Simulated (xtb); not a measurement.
xtb input (GFN2-xTB):

```bash
xtb mol.xyz --gfn 2 --sp --chrg 0 --uhf 1
```
mol.xyz:
```
2

Sn    -0.00000000    -0.00000000    -0.28788838
F      0.00000000     0.00000000     1.59937991
```

Output:

```
-----------------------------------------------------------
     |                   =====================                   |
     |                           x T B                           |
     |                   =====================                   |
     |                         S. Grimme                         |
     |          Mulliken Center for Theoretical Chemistry        |
     |                    University of Bonn                     |
      -----------------------------------------------------------

   xtb is free software: you can redistribute it and/or modify it under
   the terms of the GNU Lesser General Public License as published by
   the Free Software Foundation, either version 3 of the License, or
   (at your option) any later version.

   xtb is distributed in the hope that it will be useful,
   but WITHOUT ANY WARRANTY; without even the implied warranty of
   MERCHANTABILITY or FITNESS FOR A PARTICULAR PURPOSE.  See the
   GNU Lesser General Public License for more details.

   Cite this work as:
   * C. Bannwarth, E. Caldeweyher, S. Ehlert, A. Hansen, P. Pracht,
     J. Seibert, S. Spicher, S. Grimme, WIREs Comput. Mol. Sci., 2020, 11,
     e01493. DOI: 10.1002/wcms.1493

   for GFN2-xTB:
   * C. Bannwarth, S. Ehlert and S. Grimme., J. Chem. Theory Comput., 2019,
     15, 1652-1671. DOI: 10.1021/acs.jctc.8b01176
   for GFN1-xTB:
   * S. Grimme, C. Bannwarth, P. Shushkov, J. Chem. Theory Comput., 2017,
     13, 1989-2009. DOI: 10.1021/acs.jctc.7b00118
   for GFN0-xTB:
   * P. Pracht, E. Caldeweyher, S. Ehlert, S. Grimme, ChemRxiv, 2019, preprint.
     DOI: 10.26434/chemrxiv.8326202.v1
   for GFN-FF:
   * S. Spicher and S. Grimme, Angew. Chem. Int. Ed., 2020, 59, 15665-15673.
     DOI: 10.1002/anie.202004239

   for ALPB and GBSA implicit solvation:
   * S. Ehlert, M. Stahn, S. Spicher, S. Grimme, J. Chem. Theory Comput.,
     2021, 17, 4250-4261. DOI: 10.1021/acs.jctc.1c00471

   for ddCOSMO and CPCM-X implicit solvation:
   * M. Stahn, S. Ehlert, S. Grimme, J. Phys. Chem. A,
     2023, XX, XXXX-XXXX. DOI: 10.1021/acs.jpca.3c04382

   for DFT-D4:
   * E. Caldeweyher, C. Bannwarth and S. Grimme, J. Chem. Phys., 2017,
     147, 034112. DOI: 10.1063/1.4993215
   * E. Caldeweyher, S. Ehlert, A. Hansen, H. Neugebauer, S. Spicher,
     C. Bannwarth and S. Grimme, J. Chem. Phys., 2019, 150, 154122.
     DOI: 10.1063/1.5090222
   * E. Caldeweyher, J.-M. Mewes, S. Ehlert and S. Grimme, Phys. Chem. Chem. Phys.
     2020, 22, 8499-8512. DOI: 10.1039/D0CP00502A

   for sTDA-xTB:
   * S. Grimme and C. Bannwarth, J. Chem. Phys., 2016, 145, 054103.
     DOI: 10.1063/1.4959605

   in the mass-spec context:
   * V. Asgeirsson, C. Bauer and S. Grimme, Chem. Sci., 2017, 8, 4879.
     DOI: 10.1039/c7sc00601b
   * J. Koopman and S. Grimme, ACS Omega 2019, 4, 12, 15120-15133.
     DOI: 10.1021/acsomega.9b02011

   for metadynamics refer to:
   * S. Grimme, J. Chem. Theory Comput., 2019, 155, 2847-2862
     DOI: 10.1021/acs.jctc.9b00143

   for SPH calculations refer to:
   * S. Spicher and S. Grimme, J. Chem. Theory Comput., 2021, 17, 1701-1714
     DOI: 10.1021/acs.jctc.0c01306

   for ONIOM refer to:
   * C. Plett, A. Katbashev, S. Ehlert, S. Grimme, M. Bursch,
     Phys. Chem. Chem. Phys., 2023, 25, 17860-17868. DOI: 10.1039/D3CP02178E

   for DIPRO refer to:
   * J. Kohn, N. Gildemeister, S. Grimme, D. Fazzi, A. Hansen,
     J. Chem. Phys., 2023, just accepted.

   for PTB refer to:
   * S. Grimme, M. Mueller, A. Hansen, J. Chem. Phys., 2023, 158, 124111.
     DOI: 10.1063/5.0137838

   with help from (in alphabetical order)
   P. Atkinson, C. Bannwarth, F. Bohle, G. Brandenburg, E. Caldeweyher
   M. Checinski, S. Dohm, S. Ehlert, S. Ehrlich, I. Gerasimov, C. Hölzer
   A. Katbashev, J. Kohn, J. Koopman, C. Lavigne, S. Lehtola, F. März, M. Müller,
   F. Musil, H. Neugebauer, J. Pisarek, C. Plett, P. Pracht, F. Pultar,
   J. Seibert, P. Shushkov, S. Spicher, M. Stahn, M. Steiner, T. Strunk,
   J. Stückrath, T. Rose, and J. Unsleber

   ID    Z sym.   atoms
    1   50 Sn     1
    2    9 F      2

           -------------------------------------------------
          |                Calculation Setup                |
           -------------------------------------------------

           -------------------------------------------------
          |                 G F N 2 - x T B                 |
           -------------------------------------------------

        Reference                      10.1021/acs.jctc.8b01176
      * Hamiltonian:
        H0-scaling (s, p, d)           1.850000    2.230000    2.230000
        zeta-weighting                 0.500000
      * Dispersion:
        s8                             2.700000
        a1                             0.520000
        a2                             5.000000
        s9                             5.000000
      * Repulsion:
        kExp                           1.500000    1.000000
        rExp                           1.000000
      * Coulomb:
        alpha                          2.000000
        third order                    shell-resolved
        anisotropic                    true
        a3                             3.000000
        a5                             4.000000
        cn-shift                       1.200000
        cn-exp                         4.000000
        max-rad                        5.000000

          ...................................................
          :                      SETUP                      :
          :.................................................:
          :  # basis functions                  14          :
          :  # atomic orbitals                  13          :
          :  # shells                            5          :
          :  # electrons                        11          :
          :  max. iterations                   250          :
          :  Hamiltonian                  GFN2-xTB          :
          :  restarted?                      false          :
          :  GBSA solvation                  false          :
          :  PC potential                    false          :
          :  electronic temp.          300.0000000     K    :
          :  accuracy                    1.0000000          :
          :  -> integral cutoff          0.2500000E+02      :
          :  -> integral neglect         0.1000000E-07      :
          :  -> SCF convergence          0.1000000E-05 Eh   :
          :  -> wf. convergence          0.1000000E-03 e    :
          :  Broyden damping             0.4000000          :
          :  net charge                          0          :
          :  unpaired electrons                  1          :
          ...................................................

 iter      E             dE          RMSdq      gap      omega  full diag
   1     -6.5669264 -0.656693E+01  0.414E+01    0.00       0.0  T
   2     -6.7782076 -0.211281E+00  0.201E+01    0.00       1.0  T
   3     -6.8338831 -0.556755E-01  0.381E+00    0.00       1.0  T
   4     -6.7470075  0.868756E-01  0.259E+01    0.00       1.0  T
   5     -6.8405253 -0.935178E-01  0.273E+00    0.00       1.0  T
   6     -6.8408655 -0.340267E-03  0.133E+00    0.00       1.0  T
   7     -6.8410908 -0.225242E-03  0.103E+00    0.00       1.0  T
   8     -6.8413551 -0.264299E-03  0.146E-01    0.00       1.0  T
   9     -6.8413605 -0.539720E-05  0.610E-02    0.00       1.2  T
  10     -6.8413617 -0.123004E-05  0.515E-03    0.00      13.7  T
  11     -6.8413617 -0.116603E-08  0.290E-03    0.00      24.4  T
  12     -6.8413617 -0.126774E-09  0.910E-05    0.00     776.8  T
  13     -6.8413617  0.115463E-13  0.363E-05    0.00    1948.3  T

   *** convergence criteria satisfied after 13 iterations ***

         #    Occupation            Energy/Eh            Energy/eV
      -------------------------------------------------------------
         1        2.0000           -0.8431750             -22.9440
         2        2.0000           -0.7337962             -19.9676
         3        2.0000           -0.4755887             -12.9414
         4        2.0000           -0.4755887             -12.9414
         5        2.0000           -0.4645287             -12.6405
         6        0.5000           -0.2759141              -7.5080 (HOMO)
         7        0.5000           -0.2759141              -7.5080 (LUMO)
         8                         -0.1783163              -4.8522
         9                         -0.1502890              -4.0896
        10                         -0.1502890              -4.0896
        11                         -0.1143649              -3.1120
       ...                                ...                  ...
        13                          0.2187476               5.9524
      -------------------------------------------------------------
                  HL-Gap            0.0000000 Eh            0.0000 eV
             Fermi-level           -0.3230677 Eh           -8.7911 eV

 SCC (total)                   0 d,  0 h,  0 min,  0.004 sec
 SCC setup                      ...        0 min,  0.000 sec (  5.057%)
 Dispersion                     ...        0 min,  0.000 sec (  1.153%)
 classical contributions        ...        0 min,  0.000 sec (  0.785%)
 integral evaluation            ...        0 min,  0.001 sec ( 13.341%)
 iterations                     ...        0 min,  0.002 sec ( 62.734%)
 molecular gradient             ...        0 min,  0.000 sec ( 11.819%)
 printout                       ...        0 min,  0.000 sec (  4.598%)

         :::::::::::::::::::::::::::::::::::::::::::::::::::::
         ::                     SUMMARY                     ::
         :::::::::::::::::::::::::::::::::::::::::::::::::::::
         :: total energy              -6.839184651068 Eh    ::
         :: gradient norm              0.063750534714 Eh/a0 ::
         :: HOMO-LUMO gap              0.000000000000 eV    ::
         ::.................................................::
         :: SCC energy                -6.841361687703 Eh    ::
         :: -> isotropic ES            0.013917720588 Eh    ::
         :: -> anisotropic ES          0.002352783210 Eh    ::
         :: -> anisotropic XC         -0.001460158744 Eh    ::
         :: -> dispersion             -0.000478336144 Eh    ::
         :: repulsion energy           0.002177036635 Eh    ::
         :: add. restraining           0.000000000000 Eh    ::
         :: total charge               0.000000000000 e     ::
         :::::::::::::::::::::::::::::::::::::::::::::::::::::

           -------------------------------------------------
          |                Property Printout                |
           -------------------------------------------------

    * Orbital Energies and Occupations

         #    Occupation            Energy/Eh            Energy/eV
      -------------------------------------------------------------
         1        2.0000           -0.8431750             -22.9440
         2        2.0000           -0.7337962             -19.9676
         3        2.0000           -0.4755887             -12.9414
         4        2.0000           -0.4755887             -12.9414
         5        2.0000           -0.4645287             -12.6405
         6        0.5000           -0.2759141              -7.5080 (HOMO)
         7        0.5000           -0.2759141              -7.5080 (LUMO)
         8                         -0.1783163              -4.8522
         9                         -0.1502890              -4.0896
        10                         -0.1502890              -4.0896
        11                         -0.1143649              -3.1120
        12                         -0.1143649              -3.1120
        13                          0.2187476               5.9524
      -------------------------------------------------------------
Note: The following floating-point exceptions are signalling: IEEE_DENORMAL
normal termination of xtb
                  HL-Gap            0.0000000 Eh            0.0000 eV
             Fermi-level           -0.3230677 Eh           -8.7911 eV

     #   Z          covCN         q      C6AA      α(0)
     1  50 Sn       0.711     0.295   506.368    49.501
     2   9 F        0.711    -0.295    12.270     4.136

 Mol. C6AA /au·bohr⁶  :        655.634061
 Mol. C8AA /au·bohr⁸  :      70113.500887
 Mol. α(0) /au        :         53.636851

Wiberg/Mayer (AO) data.
largest (>0.10) Wiberg bond orders for each atom

 ---------------------------------------------------------------------------
     #   Z sym  total        # sym  WBO       # sym  WBO       # sym  WBO
 ---------------------------------------------------------------------------
     1  50 Sn   1.195 --     2 F    1.195
     2   9 F    1.195 --     1 Sn   1.195
 ---------------------------------------------------------------------------

Topologies differ in total number of bonds
Writing topology from bond orders to xtbtopo.mol

molecular dipole:
                 x           y           z       tot (Debye)
 q only:        0.000       0.000      -1.051
   full:        0.000      -0.000      -1.327       3.373
molecular quadrupole (traceless):
                xx          xy          yy          xz          yz          zz
 q only:        1.302       0.000       1.302       0.000       0.000      -2.604
  q+dip:        1.542       0.000       1.542      -0.000       0.000      -3.083
   full:        2.453      -0.000       2.453      -0.000       0.000      -4.906

           -------------------------------------------------
          | TOTAL ENERGY               -6.839184651068 Eh   |
          | GRADIENT NORM               0.063750534714 Eh/α |
          | HOMO-LUMO GAP               0.000000000000 eV   |
           -------------------------------------------------

------------------------------------------------------------------------
------------------------------------------------------------------------
 total:
 SCF:
```
